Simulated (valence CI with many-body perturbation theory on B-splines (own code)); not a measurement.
**Level structure of Cf LXVI**

Level of theory: relativistic CI+MBPT: five valence electrons over a frozen Dirac-Fock core [Ar] 3d10, a basis of 11 s, 11 p, 10 d, 8 f, 5 g, 2 h functions for each j, with the one-electron correlation potential Σ1, the two-electron term Σ2, the three-electron term Σ3, Breit, model QED; selected CI, second order for the rest, scaled by the run's own slope (own B-spline code, finite nucleus).

The last digits are not significant, and no measured levels were compared; by estimate large intervals hold to a few tenths of a per cent, small ones and those within an open d or f shell to about a per cent. Among the levels kept, up to 2100 cm⁻¹ of a level comes from second order outside the variational space, and about a tenth of that is noise between levels of different J, which matters for small intervals.

Levels 136 to 163 of 163, with energies above the lowest level, (4s^2 4p1/2^2 4p3/2) J=3/2. "Leading %" is the weight of the configuration and term that name the level; weights of strongly mixed levels are sums over their largest components and can fall short. In the jj column 3d3/2^4 stands for four electrons in 3d with j = 3/2. Lifetimes count E1, E2, E3, M1 and M2 decay at the calculated energies, and are blank where another channel may lead or the interval is too uncertain; long ones can be off by a factor of two.

| No. | Configuration | Term | J | E (× 10³ cm⁻¹) | Leading % | Lifetime | Leading jj | Second component |
| --- | --- | --- | --- | --- | --- | --- | --- | --- |
| 136 | 4s2 4p 4d 4f | 2P | 1/2 | 10489 | 41 | 976 fs | 4s^2 4p1/2 4d3/2 4f5/2 (98 %) | 24 % 4s2 4p 4d 4f 4D |
| 137 | 4s 4p3 4d | 2D° | 3/2 | 10497 | 27 | 89.9 fs | 4s 4p1/2 4p3/2^2 4d3/2 (97 %) | 23 % 4s 4p3 4d 4D° |
| 138 | 4s 4p3 4d | 2F° | 5/2 | 10506 | 29 | 105 fs | 4s 4p1/2 4p3/2^2 4d3/2 (97 %) | 18 % 4s 4p3 4d 4F° |
| 139 | 4s2 4p 4d 4f | 2G | 7/2 | 10510 | 32 | 79.2 fs | 4s^2 4p1/2 4d3/2 4f5/2 (82 %) | 30 % 4s2 4p 4d 4f 4H |
| 140 | 4s 4p3 4d | 2G° | 7/2 | 10517 | 62 | 82.7 fs | 4s 4p1/2 4p3/2^2 4d3/2 (97 %) | 10 % 4s 4p3 4d 4D° |
| 141 | 4s 4p3 4d | 2F° | 5/2 | 10520 | 32 | 102 fs | 4s 4p1/2 4p3/2^2 4d3/2 (97 %) | 23 % 4s 4p3 4d 2D° |
| 142 | 4s 4p2 4d2 | 4P | 1/2 | 10523 | 40 | 476 fs | 4s 4p1/2^2 4d5/2^2 (96 %) | 20 % 4s 4p2 4d2 2S |
| 143 | 4s2 4p 4d 4f | 2H | 9/2 | 10535 | 26 | 1.79 ps | 4s^2 4p1/2 4d3/2 4f7/2 (97 %) | 23 % 4s2 4p 4d 4f 4H |
| 144 | 4s2 4p 4d 4f | 4G | 7/2 | 10550 | 23 | 577 fs | 4s^2 4p1/2 4d3/2 4f7/2 (88 %) | 18 % 4s2 4p 4d 4f 4F |
| 145 | 4s2 4p 4d 4f | 2F | 5/2 | 10565 | 22 | 182 fs | 4s^2 4p1/2 4d3/2 4f7/2 (66 %) | 20 % 4s2 4p 4d 4f 4F |
| 146 | 4s2 4p 4d 4f | 4I | 11/2 | 10585 | 36 | 2.59 ps | 4s^2 4p1/2 4d3/2 4f7/2 (95 %) | 26 % 4s2 4p 4d 4f 2I |
| 147 | 4s2 4p 4d 4f | 2D | 3/2 | 10594 | 38 | 70.8 fs | 4s^2 4p1/2 4d3/2 4f5/2 (88 %) | 24 % 4s2 4p 4d 4f 4F |
| 148 | 4s2 4p 4d 4f | 2F | 5/2 | 10600 | 28 | 100 fs | 4s^2 4p1/2 4d3/2 4f5/2 (64 %) | 15 % 4s2 4p 4d 4f 4G |
| 149 | 4s2 4p 4d 4f | 4P | 3/2 | 10609 | 28 | 625 fs | 4s^2 4p1/2 4d3/2 4f7/2 (92 %) | 19 % 4s2 4p 4d 4f 4D |
| 150 | 4s 4p3 4d | 2P° | 1/2 | 10642 | 46 | 54.7 fs | 4s 4p1/2 4p3/2^2 4d3/2 (96 %) | 30 % 4s 4p3 4d 4D° |
| 151 | 4s 4p3 4d | 2P° | 3/2 | 10654 | 30 | 68.9 fs | 4s 4p1/2 4p3/2^2 4d3/2 (92 %) | 21 % 4s 4p3 4d 4D° |
| 152 | 4s 4p3 4d | 2F° | 5/2 | 10678 | 31 | 53.1 fs | 4s 4p1/2 4p3/2^2 4d3/2 (91 %) | 16 % 4s 4p3 4d 2D° |
| 153 | 4s 4p3 4d | 2P° | 1/2 | 10694 | 35 | 54.1 fs | 4s 4p1/2 4p3/2^2 4d3/2 (92 %) | 17 % 4s 4p3 4d 2S° |
| 154 | 4s 4p3 4d | 2D° | 3/2 | 10704 | 20 | 47.9 fs | 4s 4p1/2 4p3/2^2 4d3/2 (80 %) | 11 % 4s 4p3 4d 4D° |
| 155 | 4s2 4p 4d 4f | 2F | 7/2 | 10775 | 33 | 66.6 fs | 4s^2 4p1/2 4d3/2 4f7/2 (92 %) | 14 % 4s2 4p 4d 4f 4G |
| 156 | 4s2 4p 4d 4f | 2G | 9/2 | 10786 | 29 | 78.8 fs | 4s^2 4p1/2 4d3/2 4f7/2 (89 %) | 20 % 4s2 4p 4d 4f 4H |
| 157 | 4s2 4p 4d 4f | 2D | 5/2 | 10828 | 32 | 64.9 fs | 4s^2 4p1/2 4d3/2 4f7/2 (93 %) | 18 % 4s2 4p 4d 4f 4D |
| 158 | 4s 4p3 4d | 6D° | 9/2 | 10848 | 47 | 596 fs | 4s 4p1/2 4p3/2^2 4d5/2 (98 %) | 24 % 4s 4p3 4d 4G° |
| 159 | 4s 4p3 4d | 4D° | 7/2 | 10871 | 49 | 464 fs | 4s 4p1/2 4p3/2^2 4d5/2 (97 %) | 23 % 4s 4p3 4d 6D° |
| 160 | 4s 4p3 4d | 4G° | 11/2 | 10980 | 98 | 710 fs | 4s 4p1/2 4p3/2^2 4d5/2 (98 %) |  |
| 161 | 4s 4p3 4d | 4F° | 9/2 | 10990 | 61 | 567 fs | 4s 4p1/2 4p3/2^2 4d5/2 (97 %) | 31 % 4s 4p3 4d 2G° |
| 162 | 4s 4p3 4d | 4D° | 1/2 | 11009 | 40 | 350 fs | 4s 4p1/2 4p3/2^2 4d5/2 (94 %) | 25 % 4s 4p3 4d 2P° |
| 163 | 4s 4p3 4d | 4D° | 5/2 | 11070 | 38 | 350 fs | 4s 4p1/2 4p3/2^2 4d5/2 (96 %) | 24 % 4s 4p3 4d 4P° |

Where two levels of one J and parity lie close, their mixing, g and order are uncertain.

A run of the calculation behind this took 4.5 min of wall time on one thread of Arm Neoverse V2. The host was shared with other jobs, which can slow a run.
